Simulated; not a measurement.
`[SiH3]CBS` + `O[SiH2]O` → `O[SiH2]OC[SiH3]` + `BS`  (substitution at a C–B bond)

Computed with an electronic-structure code on PBE0-D4/def2-TZVP structures; ΔE is electronic, products minus reactants. CCSD(T)/CBS adds triple-zeta CCSD(T) − MP2 to the extrapolated MP2 energy (def2 sets, frozen cores). This one scheme is used for every species. One conformer a species, not always the lowest.

```csv
species,MP2/def2-TZVPP energy (Eh)
`[SiH3]CBS`,-753.75782
`O[SiH2]O`,-441.78310
`O[SiH2]OC[SiH3]`,-771.20284
`BS`,-424.28237
```

Work out ΔE.

ΔE = (-771.20284) + (-424.28237) − (-753.75782) − (-441.78310) = 0.05571 Eh = +146.3 kJ/mol. CCSD(T)/CBS gives +138.6 kJ/mol.

Largest T1 diagnostic among the species: 0.015.

In def2-TZVPP, CCSD(T) changes the Hartree–Fock value by +14.5 kJ/mol (the triples alone add +1.3 kJ/mol) and MP2 changes it by +24.8 kJ/mol. From PBE to PBE0 (25 % exact exchange), in def2-TZVPP and without D4, ΔE moves by +3.3 kJ/mol.

Wall-clock times of runs on species here (5 to 13 atoms): PBE0-D4/def2-TZVPP single point (4 runs), 0.55 to 4.9 s each; CCSD(T)/def2-TZVPP single point (4 runs), 1.5 s to 7.6 min each. They ran on 2 to 4 threads of AMD EPYC 7R13 or Arm Neoverse V1. The hosts were shared, and the program was a development build.
